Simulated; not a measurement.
Reactions of C₂H₁₀SiSn, SMILES `[CH3][SnH]([CH3])[SiH3]`.

Gas-phase electronic energies from the program, PBE0-D4/def2-TZVP geometries. CBS: MP2 limit from def2 TZ/QZ plus the TZ coupled-cluster correction, frozen cores. This one scheme is used for every species. Elements past krypton have def2 core potentials. For Ga, Ge, Se, Sn outer-core shells are correlated without core-valence functions, which leaves a few kJ/mol of doubt a bond. Scalar relativity is left out up to krypton. Each species was taken in one conformer, which may not be the lowest.

Order these by ΔE at CCSD(T)/CBS, lowest first. (Best estimate.)
A. `[CH3][SnH]([CH3])[SiH3]` + `C#CSS` → `C#[C][SnH]([CH3])[CH3]` + `[SiH3]SS`
B. `[CH3][SnH]([CH3])[SiH3]` + `[GeH3][SeH]` → `[SiH3][Se][GeH3]` + `[CH3][SnH2][CH3]`
C. `[CH3][SnH]([CH3])[SiH3]` + `CC#N` → `N#C[SiH3]` + `[CH3][SnH]([CH3])[CH3]`
D. `[CH3][SnH]([CH3])[SiH3]` + `[OH][GaH][Cl]` → `[CH3][SnH]([CH3])[OH]` + `[SiH3][GaH][Cl]`
E. `[CH3][SnH]([CH3])[SiH3]` + `N[SiH2][AlH2]` → `CN[SiH2][AlH2]` + `[CH3][SnH2][SiH3]`
F. `[CH3][SnH]([CH3])[SiH3]` + `[OH][GeH2][O][SiH3]` → `[SiH3][O][GeH2][SiH3]` + `[CH3][SnH]([CH3])[OH]`
G. `[CH3][SnH]([CH3])[SiH3]` + `CBNC` → `CBN(C)C` + `[CH3][SnH2][SiH3]`

A (-21.9 kcal/mol), B (-9.2 kcal/mol), C (-1.2 kcal/mol), F (+6.7 kcal/mol), D (+10.8 kcal/mol), G (+13.4 kcal/mol), E (+18.1 kcal/mol).

Largest T1 diagnostic: 0.014, for `C#CSS`.

Wall times of runs on species here: PBE0-D4/def2-TZVP vibrational analysis (15 runs), 12 s to 3.5 min each. They ran on 2 to 4 threads of various AMD EPYC, Arm Neoverse and Intel Xeon processors (where recorded), plus one NVIDIA H100 GPU for one of the runs. Some shared hosts and GPUs; development build.
